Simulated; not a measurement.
`C[B-]1(F)OC(C(F)(F)F)=CC(C(F)(F)F)=[O+]1` + HCl → `C[B-]1(Cl)OC(C(F)(F)F)=CC(C(F)(F)F)=[O+]1` + H–F  (ligand exchange at a B–F bond)

Program: an electronic-structure code. Geometries: PBE0-D4/def2-TZVP. ΔE: electronic, gas phase. CBS: MP2 limit from def2 TZ/QZ plus the TZ coupled-cluster correction, frozen cores. This one scheme is used for every species. DFT in def2-TZVPP. B3LYP here is the variant with VWN-RPA as its local correlation; programs differ in this. HSE06 is defined as in plane-wave codes.

| level | ΔE (kcal/mol) | difference from CCSD(T)/CBS |
| --- | --- | --- |
| PBE-D4 | 11.4 | 0.2 |
| revPBE-D4 | 9.8 | -1.4 |
| r2SCAN-D4 | 13.6 | 2.4 |
| B3LYP-D4 | 13.3 | 2.1 |
| PBE-QIDH | 11.8 | 0.6 |
| revPBE | 13.3 | 2.1 |
| B3LYP | 16.0 | 4.8 |
| HSE06 | 12.9 | 1.7 |
| BHLYP | 16.5 | 5.3 |
| RPA@PBE/def2-TZVPP | 13.7 | 2.5 |
| MP2/def2-SVP | 14.4 | 3.2 |
| CCSD(T)/def2-SVP | 16.0 | 4.8 |
| MP2/def2-TZVPP | 10.2 | -1.0 |
| SCS-MP2/def2-TZVPP | 12.1 | 0.9 |
| SCS-MP2/def2-QZVPP | 11.3 | 0.1 |
| MP2/CBS(def2) | 8.6 | -2.6 |
| CCSD(T)/CBS | 11.2 | 0 |

Largest T1 diagnostic among the species: 0.015.

In def2-TZVPP, CCSD(T) changes the Hartree–Fock value by −5.1 kcal/mol (the triples alone add −1.0 kcal/mol) and MP2 changes it by −7.8 kcal/mol. Leaving LDA and LC-ωPBE aside and taking each functional with its dispersion term where it has one, the values, not all of them listed here, spread over 5.1 kcal/mol, from revPBE-D4 to CAM-B3LYP-D4. The D4 term adds −2.7 kcal/mol with B3LYP and −1.5 kcal/mol with PBE0; it sums over pairs of atoms, weighted by their polarisabilities, and B3LYP, whose exchange is more repulsive, gets the larger term.

CCSD(T)/CBS has its own doubt, a few kJ/mol and more with outer-core shells, so smaller differences from it don't rank the levels.

Wall times of runs on species here (2 to 20 atoms): CCSD(T)/def2-QZVPP single point (2 runs), 0.75 to 0.95 s each on 2 threads; CCSD(T)/def2-TZVPP single point (4 runs), 0.25 s to 2.1 min each on 2 to 11 threads, plus one NVIDIA H100 GPU for 2 of the runs. The processor was AMD EPYC 7R13 (where recorded). Some hosts were shared, and the program was a development build.
